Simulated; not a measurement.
Trial structure: C2H12Si3 (intended: SMILES C[C@H]([SiH3])[SiH2][SiH3]), H16 moved onto Si3.

```xyz
17

C     -0.3947    -1.3678    -0.5685
C     -0.3104    -0.2602     0.4795
Si    -1.9580     0.6177     0.6408
Si     1.0045     0.9976     0.0245
Si     3.0274     0.0507     0.0730
H     -0.6396    -0.9489    -1.5686
H     -1.1783    -2.1025    -0.2848
H      0.5725    -1.9093    -0.6325
H     -0.0507    -0.7034     1.4638
H     -1.8596     1.6622     1.6712
H     -2.9930    -0.3524     1.0275
H     -2.3174     1.2300    -0.6471
H      0.7383     1.5266    -1.3214
H      0.9781     2.1019     0.9951
H      3.0868    -1.0284    -0.9238
H     -1.7540    -0.5766    -0.1917
H      4.0481     1.0626    -0.2370
```
Charge 0, spin multiplicity 1.

### Question
Describe the outcome of relaxing it with PBE0/def2-TZVP, restricted as run.

### Answer
After 77 energy evaluations the energy has fallen by 449.7 kJ/mol and it ends as a complex of C2H8Si + H4Si2 (closest contact Si4···H12 2.2 Å). Against the start: No longer counted as bonds: C2–Si4 (1.88 → 4.01 Å), Si3–H16 (1.47 → 2.43 Å). Newly counted as bonds: C2–H16 (1.62 → 1.10 Å), Si4–H17 (3.06 → 1.70 Å). The end point (C1): very flat minimum (lowest mode 16 cm⁻¹; its symmetry is not resolved).

Final geometry:
```xyz
17

C     -1.2747    -1.8099    -0.8448
C     -1.0318    -1.2299     0.5461
Si    -1.3895     0.6009     0.6716
Si     1.6350     1.6705    -0.2106
Si     2.9962     0.3778     1.0142
H     -2.3085    -1.6620    -1.1674
H     -1.0740    -2.8836    -0.8671
H     -0.6278    -1.3413    -1.5908
H      0.0044    -1.3954     0.8582
H     -1.0776     1.1642     2.0088
H     -2.8021     0.9053     0.3140
H     -0.5545     1.3583    -0.3331
H      1.4552     1.6313    -1.6896
H      1.2544     3.0354     0.2475
H      3.1305    -0.4242    -0.2777
H     -1.6565    -1.7369     1.2901
H      3.3212     1.7392     0.0307
```

Another start of this set ends 265.0 kJ/mol lower at this level (C[SiH2]C([SiH3])[SiH3]; C1). Distances between the pieces and their soft modes are only loosely converged. Bonds are judged by distance (1.2 times the sum of covalent radii, 1.32 for bridging hydrogen, 1.5 where pieces are held stiffly; atoms across a flat four-ring of two O, N, S or halogen bridges, and doubly bridged s-block atoms, are not joined).

The first relaxation and Hessian took around 40 core-minutes (rough).
